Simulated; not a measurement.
Trial structure: C2H11NSi2 (intended: SMILES C[SiH2]NC[SiH3]), positions of C1 and Si5 exchanged.

```xyz
16

C      2.4466    -0.3137     0.4083
Si    -1.1670    -0.0958     0.3855
N      0.0261     0.0964    -0.9515
C      1.1376    -0.8557    -0.8371
Si    -2.6453     0.9932     0.0531
H     -3.3824     0.8757     0.8737
H     -3.1120     0.6987    -0.9091
H     -2.3186     2.0519    -0.0025
H     -0.5600     0.3012     1.6639
H     -1.6073    -1.4968     0.4611
H      0.3913     1.0762    -0.9335
H      0.7722    -1.8742    -0.5814
H      1.6373    -0.9289    -1.8252
H      3.5773    -1.2521     0.3601
H      2.9193     1.0363     0.0681
H      1.8846    -0.3125     1.7664
```
Charge 0, spin multiplicity 1.

The numbers are results of PBE0/def2-TZVP, restricted, not measurements.

After 14 energy evaluations the energy has fallen by 337.7 kcal/mol and it rearranges, SMILES CCN[SiH2][SiH3]. Against the start: Newly counted as bonds: C1–C4 (1.89 → 1.52 Å), C1–H14 (1.47 → 1.09 Å), C1–H15 (1.47 → 1.09 Å), C1–H16 (1.47 → 1.09 Å). The end point (C1): minimum.

Final geometry:
```xyz
16

C      2.5530    -0.3682     0.2346
Si    -1.0692    -0.2422     0.5547
N      0.2162     0.0261    -0.5566
C      1.3992    -0.8097    -0.6515
Si    -2.8658     1.1477    -0.0200
H     -3.9275     1.0762     1.0210
H     -3.4559     0.7596    -1.3297
H     -2.4119     2.5643    -0.1204
H     -0.7371    -0.0044     1.9973
H     -1.4572    -1.6784     0.4613
H      0.3672     0.9675    -0.8855
H      1.1067    -1.8324    -0.3919
H      1.7319    -0.8486    -1.6956
H      3.4119    -1.0354     0.1205
H      2.8787     0.6429    -0.0254
H      2.2595    -0.3651     1.2871
```

Another start of this set ends 39.9 kcal/mol lower at this level (C[SiH2]N[SiH2]C; C1). Bonds are judged by distance (1.2 times the sum of covalent radii, 1.32 for bridging hydrogen, 1.5 where pieces are held stiffly; atoms across a flat four-ring of two O, N, S or halogen bridges, and doubly bridged s-block atoms, are not joined).
